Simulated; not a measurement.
Reactions of `C[O][Al]([OH])[O][SiH3]`.

Program: an electronic-structure code. Geometries: PBE0-D4/def2-TZVP. ΔE: electronic, gas phase. CCSD(T)/CBS adds triple-zeta CCSD(T) − MP2 to the extrapolated MP2 energy (def2 sets, frozen cores). This one scheme is used for every species. DFT in def2-TZVPP. Elements past krypton have def2 core potentials. For Br, Hf outer-core shells are correlated without core-valence functions, which leaves a few kJ/mol of doubt a bond. Scalar relativity is left out up to krypton. One conformer a species, not always the lowest.

```csv
reaction,CCSD(T)/CBS(def2) (kJ/mol)
`C[O][Al]([OH])[O][SiH3]` + `CO[SiH](O)Br` → `CO[Si](O)([SiH3])Br` + `C[O][Al]([OH])[OH]`,111
`C[O][Al]([OH])[O][SiH3]` + `C=CCN` → `C=CCN[SiH3]` + `C[O][Al]([OH])[OH]`,57
`C[O][Al]([OH])[O][SiH3]` + `NCCO` → `OCCN[SiH3]` + `C[O][Al]([OH])[OH]`,?
`C[O][Al]([OH])[O][SiH3]` + `C[N](C)[Hf]([F])([Cl])[Cl]` → `C[O][Al]([O][SiH3])[N](C)C` + `[OH][Hf]([F])([Cl])[Cl]`,-3
```

**Question.** Fill in the missing values. (Estimate.)

**Answer.** Computed: `C[O][Al]([OH])[O][SiH3]` + `NCCO` → `OCCN[SiH3]` + `C[O][Al]([OH])[OH]`: +63.4 kJ/mol.

Largest T1 diagnostic: 0.015, for `[OH][Hf]([F])([Cl])[Cl]`.

Wall times of runs on species here: PBE0-D4/def2-TZVP vibrational analysis (8 runs), 86 s to 4.9 min each. They ran on 2 to 4 threads of AMD EPYC 7R13 or Arm Neoverse V1 (where recorded), plus one NVIDIA H100 GPU for 2 of the runs. Some shared hosts and GPUs; development build.
